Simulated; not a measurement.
Species: C4H9N, net charge 0, singlet state. SMILES: C1CCC1N
Coordinates optimised at B3LYP-D3(BJ)/def2-TZVP:
```xyz
14

C     -1.5398     0.2655     0.2709
C     -0.6234    -0.9815     0.2024
C      0.5971    -0.0373     0.2786
C     -0.3237     1.1240    -0.1576
N      1.7132    -0.3468    -0.6022
H     -1.8557     0.4849     1.2912
H     -2.4165     0.2798    -0.3747
H     -0.6644    -1.4556    -0.7791
H     -0.7297    -1.7420     0.9762
H      0.8911     0.1004     1.3288
H     -0.1838     2.0937     0.3203
H     -0.2801     1.2446    -1.2408
H      2.1797    -1.1960    -0.3002
H      2.4060     0.3942    -0.5721
```
Charge 0, spin multiplicity 1.

Wanted: vertical triplet-singlet gap, E(triplet) - E(singlet), in eV. Terms: valence correlation only; UHF or UKS for open shells; each state is the SCF solution reached for its charge and spin; dispersion terms only where a functional's name holds one; six Cartesian d functions in 6-31G* and its kin unless marked 5d; no spin-orbit coupling; non-relativistic. CBS(X,Y): correlation extrapolated as X^-3; Hartree-Fock from the larger set. [CCSD(T)-MP2]/basis is that difference in the basis named. First-principles rows: single points at B3LYP-D3(BJ) geometries. Levels can end on unlike triplets.

| species | coefficient | E at B3LYP/6-31G*, Eh | E at wB97M-V/def2-TZVPD, Eh |
|---|---|---|---|
| charge 0, triplet | +1 | -212.30308 | -212.31040 |
| charge 0, singlet | -1 | -212.55781 | -212.53198 |

Coupled cluster is a level with limits of its own, used here on species with T1 under 0.025 (0.045 for open shells) and stable references: RI-MP2/CBS(aug-cc-pVTZ,aug-cc-pVQZ)+[CCSD(T)-MP2]/aug-cc-pVTZ. Value to compare with, RI-MP2/CBS(aug-cc-pVTZ,aug-cc-pVQZ)+[CCSD(T)-MP2]/aug-cc-pVTZ: 5.84 eV. 1 Eh = 27.2114 eV.

Problem. Compute it at each level from the table, and compare with RI-MP2/CBS(aug-cc-pVTZ,aug-cc-pVQZ)+[CCSD(T)-MP2]/aug-cc-pVTZ.

Solution. 
- B3LYP/6-31G*: the sum of coefficient times E is 0.25473 Eh, or 6.932 eV. Result: 6.93 eV. Its difference against RI-MP2/CBS(aug-cc-pVTZ,aug-cc-pVQZ)+[CCSD(T)-MP2]/aug-cc-pVTZ is 1.09 eV.
- wB97M-V/def2-TZVPD: the sum of coefficient times E is 0.22158 Eh, or 6.029 eV. Result: 6.03 eV. Its difference against RI-MP2/CBS(aug-cc-pVTZ,aug-cc-pVQZ)+[CCSD(T)-MP2]/aug-cc-pVTZ is 0.19 eV.
